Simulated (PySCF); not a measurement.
Ge(H)(Cl)2(vinyl) (C2H4Cl2Ge), SMILES C=[CH][GeH]([Cl])[Cl]. Heavy atoms are numbered as in [GeH:1]([Cl:2])([Cl:3])[CH:4]=[CH2:5]. Hydrogens are named by the atom that carries them.

Geometry optimised at PBE0-D3(BJ)/def2-SVP. One conformer was computed; it need not be the lowest.

Level of theory: PBE/def2-TZVP (PySCF).

Atomic charges (e), one atom of each kind:

```csv
atom,Löwdin,IAO,Mulliken,meta-Löwdin
Ge1 (GeH),[?],0.82,0.53,0.73
Cl2,0.12,-0.29,-0.28,-0.29
C4 (CH),-0.36,-0.40,-0.20,-0.32
C5 (CH2),[?],-0.26,-0.21,-0.20
H on Ge1,-0.04,-0.07,0.04,-0.04
H on C4,0.15,0.17,0.13,0.14
H on C5,[?],0.16,0.13,0.13
```

Task: Some entries are withheld; supply them. (An estimate is asked for; the answer gives what the named calculation found.)

Result: 
- Ge1 (GeH), Löwdin: -0.04
- C5 (CH2), Löwdin: -0.19
- H on C5, Löwdin: 0.13
